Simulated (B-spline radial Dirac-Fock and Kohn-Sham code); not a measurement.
**How the binding energies of Cm⁸⁺ add up**

System: the Cm⁸⁺ ion, 1s2 2s2 2p6 3s2 3p6 3d10 4s2 4p6 4d10 4f14 5s2 5p6 5d10 5f5 6s2 6p3; nuclear rms radius 5.8153 fm (A = 247).

Method: relaxed Dirac-Fock hole states (ΔSCF) with Breit and QED corrections and a finite nucleus. Computed with a radial B-spline solver. No correlation. Energies are counted from the vacuum level. Subshells whose hole state is unreliable or did not converge are left out.

All terms are in eV, carry their sign (relaxation lowers the binding energy) and add up to the binding energy; ⟨r⟩ is the mean radius of the orbital in the initial state.

```csv
subshell,−ε (Koopmans),relaxation,Gaunt,retardation,QED,binding energy,⟨r⟩ (bohr)
K,129317.1,-105.63,-617.41,60.00,-298.46,128355.6,0.013
L1,24841.2,-62.05,-76.81,6.07,-50.78,24657.6,0.053
L2,23968.2,-68.30,-129.06,11.88,-5.05,23777.7,0.043
L3,19223.9,-61.24,-79.87,19.50,-6.87,19095.4,0.053
M1,6531.4,-34.15,-15.50,1.25,-11.93,6471.1,0.138
M2,6133.7,-35.95,-25.91,1.92,-1.55,6072.3,0.129
M3,5017.8,-32.04,-15.53,4.00,-1.87,4972.4,0.148
M4,4398.1,-35.91,-11.55,1.15,0.81,4352.6,0.128
M5,4178.9,-34.68,-8.14,1.26,0.27,4137.7,0.134
N1,1837.8,-14.83,-3.66,0.30,-3.21,1816.4,0.298
N2,1654.8,-15.18,-6.20,0.44,-0.34,1633.6,0.296
N3,1354.0,-13.08,-3.34,0.98,-0.44,1338.1,0.332
N4,1064.0,-13.45,-1.97,0.16,0.25,1049.0,0.328
N5,1009.2,-12.88,-1.14,0.20,0.11,995.5,0.338
N6,626.7,-13.90,0.00,-0.10,0.23,613.0,0.324
N7,612.1,-13.59,0.38,-0.09,0.18,599.0,0.329
O1,518.7,-4.91,-0.85,0.06,-0.82,512.2,0.617
O3,367.9,-3.80,-0.68,0.23,-0.08,363.5,0.713
O4,252.8,-3.22,-0.27,0.02,0.07,249.4,0.782
O5,241.3,-2.97,-0.10,0.03,0.04,238.3,0.807
"O6,7",118.3,-1.63,0.13,-0.02,0.04,116.8,1.052
P1,163.9,-0.75,-0.20,0.01,-0.20,162.7,1.280
"P2,3",128.3,-0.48,-0.20,0.04,-0.01,127.7,1.527
```

For the deepest level, K (1s), the Breit terms make up -0.434 % of the binding energy, QED -0.233 % and orbital relaxation -0.082 %.

Spin-orbit splittings: 2p 4682.3 eV, 3p 1099.9 eV, 3d 215.0 eV, 4p 295.5 eV, 4d 53.56 eV, 4f 13.97 eV, 5d 11.14 eV.

Going to the tabulated ground configuration of the next ion removes an electron from P2,3 (6p), computed at 127.7 eV. NIST lists 128 ± 6 eV as the ionisation energy of this species (theoretical), +0.34 eV from the computed value, within the stated uncertainty.
